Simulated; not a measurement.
Species: the bismuth ion Bi+. Configuration: [Xe] 4f14 5d10 6s1 6p2 5f1 (not the ground configuration). Method: non-relativistic Kohn-Sham, exchange-only r2SCAN, spin-polarised, spherical densities, point nucleus; open shells are filled with parallel spins first (spin-orbit coupling, left out, can overturn this in heavy ions); meta-GGA in the generalised Kohn-Sham scheme; relativity is left out, which matters for an element this heavy; computed with a radial shooting solver on a logarithmic mesh with Libxc functionals.

Unscreened Slater integrals over Kohn-Sham orbitals (eV). They are taken over the spin-up orbitals. Empty in this configuration: 6d.

integral,value
"F0(5f,5f)",3.1837
"F2(5f,5f)",1.5422
"F4(5f,5f)",0.98048
"F6(5f,5f)",0.71023
"F0(5f,6p)",4.2372
"F2(5f,6p)",1.1898
"G2(5f,6p)",0.71738
"G4(5f,6p)",0.47168
"F0(5f,6s)",4.2902
"G3(5f,6s)",0.45232
"F0(5f,5d)",4.4051
"F2(5f,5d)",0.45010
"F4(5f,5d)",0.16215
"G1(5f,5d)",0.22926
"G3(5f,5d)",0.13267
"G5(5f,5d)",0.091458
"F0(5f,6d)",3.9436
"F2(5f,6d)",1.6012
"F4(5f,6d)",0.94101
"G1(5f,6d)",1.7555
"G3(5f,6d)",1.0398
"G5(5f,6d)",0.71861
"F0(6p,6p)",9.0852
"F2(6p,6p)",5.0196
"F0(6p,6s)",9.6726
"G1(6p,6s)",6.5847
"F0(6p,5d)",11.161
"F2(6p,5d)",3.3737
"G1(6p,5d)",1.1163
"G3(6p,5d)",1.0042
"F0(6p,6d)",6.8542
"F2(6p,6d)",3.1542
"G1(6p,6d)",3.3384
"G3(6p,6d)",2.0932
"F0(6s,6s)",10.440
"F0(6s,5d)",12.582
"G2(6s,5d)",1.7387
"F0(6s,6d)",7.0577
"G2(6s,6d)",1.9641
"F0(5d,5d)",20.269
"F2(5d,5d)",10.644
"F4(5d,5d)",7.1362
"F0(5d,6d)",7.5766
"F2(5d,6d)",1.4323
"F4(5d,6d)",0.59303
"G0(5d,6d)",0.30979
"G2(5d,6d)",0.38841
"G4(5d,6d)",0.31922
"F0(6d,6d)",5.8024
"F2(6d,6d)",3.0375
"F4(6d,6d)",2.0076

Derived for the open shells (J is the average intra-shell exchange parameter used in DFT+U). 6p: J = F2/5 = 1.004 eV. 5f: F4/F2 = 0.636, F6/F2 = 0.461, J = (286 F2 + 195 F4 + 250 F6)/6435 = 0.1258 eV.

The run behind this took 0.35 s of wall time on one thread of Arm Neoverse N1. The host was shared with other jobs.
